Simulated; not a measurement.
Worked example: the barrier

An elementary step of CH$_{6}$AlNO, singlet (CH₆AlNO ([CH3][O][AlH][NH2]) → CH₃AlO ([CH2]1[O][AlH]1) + NH₃ (still joined by a long Al–N bond); bonds formed: Al1–C4, N2–H5; bonds broken: C4–H5; bonds weakened to dative contacts: Al1–N2). “Start” is the structure reached by relaxing down from the saddle towards the reactants; PBE0-D4/def2-TZVP structures. The saddle:

Al1  (-0.714, 0.670, 0.467)
N2  (1.107, 0.914, -0.060)
O3  (-1.459, -0.214, -0.799)
C4  (-0.535, -1.208, -0.242)
H5  (0.744, -0.306, -0.037)
H6  (-1.291, 1.416, 1.724)
H7  (1.349, 1.299, -0.964)
H8  (1.840, 1.112, 0.607)
H9  (-1.057, -1.969, 0.346)
H10  (0.015, -1.715, -1.043)
(Å)

Basis: def2-TZVPP and def2-QZVPP; cores frozen in the correlated methods.

Energies in eV:

| quantity | saddle | start |
| --- | --- | --- |
| Hartree–Fock, triple zeta (X = 3) | -11228.01435 | -11231.63685 |
| Hartree–Fock, quadruple zeta (X = 4) | -11228.45414 | -11232.08200 |
| MP2 correlation, X = 3 | -20.09651 | -19.28240 |
| MP2 correlation, X = 4 | -21.53012 | -20.70378 |
| CCSD(T) correlation, X = 3 | -21.61020 | -20.84556 |

Q: Work out the barrier at the basis limit: extrapolate Hartree–Fock as E(X) = E∞ + A exp(−7.88 √X) and the MP2 correlation as E(X) = E∞ + B X^−2.97 (the exponents that Neese and Valeev fitted for def2-TZVPP and QZVPP), then add CCSD(T) − MP2 in triple zeta.

A: Each step is linear, so take the differences first (saddle − start): Hartree–Fock 3.62250 (X = 3) and 3.62786 (X = 4); MP2 correlation -0.81411 and -0.82634; CCSD(T) correlation -0.76464.
Two points give E∞ = E(4) + w [E(4) − E(3)], with w = 1/(exp(7.88 (2 − √3)) − 1) = 0.1377 for Hartree–Fock and w = 1/((4/3)^2.97 − 1) = 0.7407 for the correlation.
Hartree–Fock: 3.62786 + 0.1377 × 0.00536 = 3.6286 eV.
MP2 correlation: -0.82634 + 0.7407 × (-0.01223) = -0.8354 eV.
CCSD(T) − MP2: -0.76464 − (-0.81411) = 0.0495 eV.
Sum: 3.6286 + (-0.8354) + 0.0495 = 2.8427 eV, or 65.55 kcal/mol. Plain CCSD(T) in triple zeta gives 2.8579 eV, so the larger basis shifts the result by -0.0152 eV.

No T1 diagnostic of these runs exceeds 0.015.

Labels in which every atom is bracketed show which atoms are joined, not bond orders.

For scale, one of the runs: CCSD(T)/def2-TZVPP, 219 basis functions, launched by `dft run in.yaml --threads 4 --pin off --events-out ev --progress --plain --max-ram 9574MiB`. The run took 49 s on 4 CPU threads of an Arm Neoverse V1 (shared host), with 3.4 GiB of host memory at its peak.
